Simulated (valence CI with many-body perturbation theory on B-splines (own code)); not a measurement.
## E1 line list for Ts110+

Computed by relativistic CI+MBPT: five valence electrons over a frozen Dirac-Fock core [He], radial functions for each j: 9 s, 9 p, 8 d, 6 f, 3 g, 1 h, with the one-electron correlation potential Σ1, the two-electron term Σ2, the three-electron term Σ3, Breit, model QED; selected CI, second order for the rest (own B-spline code, finite nucleus).

The last digits are not significant, and no measured levels were compared; by estimate large intervals hold to a few tenths of a per cent, small ones and those within an open d or f shell to about a per cent. Among the levels kept, up to 970 cm⁻¹ of a level comes from second order outside the variational space, and about a tenth of that is noise between levels of different J, which matters for small intervals. The start configuration was taken from a lighter ion of the sequence.

Lines 101 to 150 of 232 in falling wavelength, among levels below 2757.9 Ry, chosen from the strongest by gf and those to the six lowest levels. Wavelengths and rates use the calculated energies. Electric multipoles are in the length gauge, E1 and E2 with the static RPA response of the core. Weak lines are less certain than strong ones. Lines between different terms over intervals too small for the method are left out, as are lines whose strength nearly cancels. The highest levels of a list are the least certain.

Levels are named by their leading jj configuration (3d3/2^4 stands for four electrons in 3d with j = 3/2), which in mixed levels can hold well under half, so a name can repeat and another be missing. Letters in brackets count levels of one name in rising energy.

```
λ vac (Å)                               Upper                       Lower   A (s⁻¹)  log gf  Branch %
    2.163             (2s^2 2p1/2^2 3s) J=1/2  (2s^2 2p1/2 2p3/2^2) J=1/2  1.05e+09   -5.83       0.0
    2.114             (2s^2 2p1/2^2 3s) J=1/2  (2s^2 2p1/2 2p3/2^2) J=3/2  1.31e+09   -5.76       0.0
    1.792          (2s^2 2p1/2^2 4p1/2) J=1/2  (2s^2 2p1/2^2 3d3/2) J=3/2  2.85e+14   -0.56      24.8
    1.769             (2s^2 2p1/2^2 4s) J=1/2  (2s^2 2p1/2^2 3p3/2) J=3/2  7.21e+14   -0.17      40.1
    1.577          (2s^2 2p1/2^2 4p3/2) J=3/2  (2s^2 2p1/2^2 3d5/2) J=5/2  9.64e+13   -0.84      38.6
    1.497          (2s^2 2p1/2^2 4f5/2) J=5/2  (2s^2 2p1/2^2 3d5/2) J=5/2  1.34e+14   -0.57       5.8
    1.470          (2s^2 2p1/2^2 4f7/2) J=7/2  (2s^2 2p1/2^2 3d5/2) J=5/2  2.07e+15    0.73      94.7
    1.432          (2s^2 2p1/2^2 4p3/2) J=3/2  (2s^2 2p1/2^2 3d3/2) J=3/2  6.99e+12   -2.07       2.8
    1.398          (2s^2 2p1/2^2 4d3/2) J=3/2  (2s^2 2p1/2^2 3p3/2) J=3/2  1.97e+14   -0.64      15.5
    1.366          (2s^2 2p1/2^2 4f5/2) J=5/2  (2s^2 2p1/2^2 3d3/2) J=3/2  2.11e+15    0.55      91.6
    1.346          (2s^2 2p1/2^2 4d5/2) J=5/2  (2s^2 2p1/2^2 3p3/2) J=3/2  1.03e+15    0.22      23.8
    1.304          (2s^2 2p1/2^2 3p3/2) J=3/2  (2s 2p1/2^2 2p3/2^2) J=1/2  3.45e+10   -4.45       0.0
    1.274          (2s^2 2p1/2^2 3p3/2) J=3/2  (2s 2p1/2^2 2p3/2^2) J=5/2  6.02e+10   -4.23       0.0
    1.235      (2s^2 2p1/2 2p3/2 3p1/2) J=5/2  (2s^2 2p1/2^2 3d3/2) J=3/2  1.58e+11   -3.67       0.4
    1.205          (2s^2 2p1/2^2 3d3/2) J=3/2  (2s^2 2p1/2 2p3/2^2) J=1/2  6.01e+08   -6.28       0.0
    1.190          (2s^2 2p1/2^2 3d3/2) J=3/2  (2s^2 2p1/2 2p3/2^2) J=5/2  2.24e+09   -5.72       0.0
    1.189          (2s^2 2p1/2^2 3d3/2) J=3/2  (2s^2 2p1/2 2p3/2^2) J=3/2  7.92e+09   -5.17       0.0
    1.106          (2s^2 2p1/2^2 3d5/2) J=5/2  (2s^2 2p1/2 2p3/2^2) J=5/2  1.31e+09   -5.84       0.0
    1.105          (2s^2 2p1/2^2 3d5/2) J=5/2  (2s^2 2p1/2 2p3/2^2) J=3/2  9.99e+08   -5.96       0.0
    1.102             (2s^2 2p1/2^2 4s) J=1/2  (2s^2 2p1/2^2 3p1/2) J=1/2  1.68e+14   -1.21       9.4
    1.080          (2s^2 2p1/2^2 4p1/2) J=1/2     (2s^2 2p1/2^2 3s) J=1/2  8.53e+14   -0.53      74.2
    1.045          (2s^2 2p1/2^2 5p1/2) J=1/2  (2s^2 2p1/2^2 3d3/2) J=3/2  1.06e+14   -1.46      12.6
    1.035             (2s^2 2p1/2^2 5s) J=1/2  (2s^2 2p1/2^2 3p3/2) J=3/2  2.89e+14   -1.03      27.7
   0.9459          (2s^2 2p1/2^2 4d3/2) J=3/2  (2s^2 2p1/2^2 3p1/2) J=1/2  4.96e+14   -0.58      38.8
   0.9380          (2s^2 2p1/2^2 4p3/2) J=3/2     (2s^2 2p1/2^2 3s) J=1/2  6.73e+13   -1.45      27.0
   0.8943                (2s^2 2p3/2^3) J=3/2  (2s 2p1/2^2 2p3/2^2) J=3/2  2.77e+13   -1.88      35.9
   0.8939                (2s^2 2p3/2^3) J=3/2  (2s 2p1/2^2 2p3/2^2) J=1/2  6.79e+12   -2.49       8.8
   0.8800                (2s^2 2p3/2^3) J=3/2  (2s 2p1/2^2 2p3/2^2) J=5/2  7.31e+12   -2.47       9.5
   0.8684     (2s^2 2p1/2 2p3/2 3s) J=3/2 [a]  (2s^2 2p1/2^2 3p1/2) J=1/2  2.35e+11   -3.97       0.0
   0.8672         (2s^2 2p1/2 2p3/2 3s) J=1/2  (2s^2 2p1/2^2 3p1/2) J=1/2  1.06e+12   -3.62       0.0
   0.8669     (2s^2 2p1/2 2p3/2 3s) J=3/2 [b]  (2s^2 2p1/2^2 3p1/2) J=1/2  2.50e+12   -2.95       0.1
   0.8492      (2s^2 2p1/2 2p3/2 3p1/2) J=1/2     (2s^2 2p1/2^2 3s) J=1/2  8.27e+11   -3.75       1.9
   0.8492  (2s^2 2p1/2 2p3/2 3p1/2) J=3/2 [a]     (2s^2 2p1/2^2 3s) J=1/2  6.80e+11   -3.53       1.7
   0.8410  (2s^2 2p1/2 2p3/2 3p1/2) J=3/2 [b]     (2s^2 2p1/2^2 3s) J=1/2  1.15e+13   -2.31       8.5
   0.8318        (2s 2p1/2 2p3/2^3) J=3/2 [a]  (2s^2 2p1/2 2p3/2^2) J=1/2  7.06e+12   -2.53       0.4
   0.8306          (2s 2p1/2^2 2p3/2^2) J=5/2  (2s^2 2p1/2^2 2p3/2) J=3/2  5.24e+14   -0.49      99.9
   0.8298  (2s 2p1/2^2 2p3/2 3p1/2) J=3/2 [a]  (2s^2 2p1/2^2 3p1/2) J=1/2  1.99e+12   -3.09       0.1
   0.8269     (2s 2p1/2^2 2p3/2 3s) J=3/2 [a]     (2s^2 2p1/2^2 3s) J=1/2  2.01e+14   -1.08       5.9
   0.8248        (2s 2p1/2 2p3/2^3) J=3/2 [a]  (2s^2 2p1/2 2p3/2^2) J=5/2  7.66e+13   -1.51       4.6
   0.8244        (2s 2p1/2 2p3/2^3) J=3/2 [a]  (2s^2 2p1/2 2p3/2^2) J=3/2  1.56e+15   -0.20      93.5
   0.8232            (2s 2p1/2 2p3/2^3) J=5/2  (2s^2 2p1/2 2p3/2^2) J=5/2  1.52e+15   -0.03      92.8
   0.8229            (2s 2p1/2 2p3/2^3) J=5/2  (2s^2 2p1/2 2p3/2^2) J=3/2  1.06e+14   -1.19       6.5
   0.8217             (2p1/2^2 2p3/2^3) J=3/2  (2s 2p1/2^2 2p3/2^2) J=3/2  3.23e+15    0.12      66.3
   0.8214             (2p1/2^2 2p3/2^3) J=3/2  (2s 2p1/2^2 2p3/2^2) J=1/2  7.90e+14   -0.50      16.2
   0.8210        (2s 2p1/2 2p3/2^3) J=3/2 [b]  (2s^2 2p1/2 2p3/2^2) J=1/2  1.06e+15   -0.37      27.1
   0.8207            (2s 2p1/2 2p3/2^3) J=1/2  (2s^2 2p1/2 2p3/2^2) J=1/2  1.09e+15   -0.66      27.6
   0.8203      (2s 2p1/2^2 2p3/2 3p1/2) J=1/2  (2s^2 2p1/2^2 3p1/2) J=1/2  2.21e+15   -0.35      30.7
   0.8203  (2s 2p1/2^2 2p3/2 3p1/2) J=3/2 [b]  (2s^2 2p1/2^2 3p1/2) J=1/2  2.19e+15   -0.05      42.3
   0.8199         (2s 2p1/2^2 2p3/2 3s) J=1/2     (2s^2 2p1/2^2 3s) J=1/2  2.19e+15   -0.35      40.1
   0.8186          (2s 2p1/2^2 2p3/2^2) J=1/2  (2s^2 2p1/2^2 2p3/2) J=3/2  1.69e+15   -0.47     100.0
```

Q: How does gf follow from A for the line at 1.190 Å?

A: gf = 1.4992 × (2J+1)_upper × A / σ², with σ = 84027055 cm⁻¹ and 2J+1 = 4: gf = 1.90e-06.

The calculation behind this took 3.6 min of wall time on one thread of AMD EPYC 7R43 (Zen 3). The host was shared with other jobs, which can slow a run.
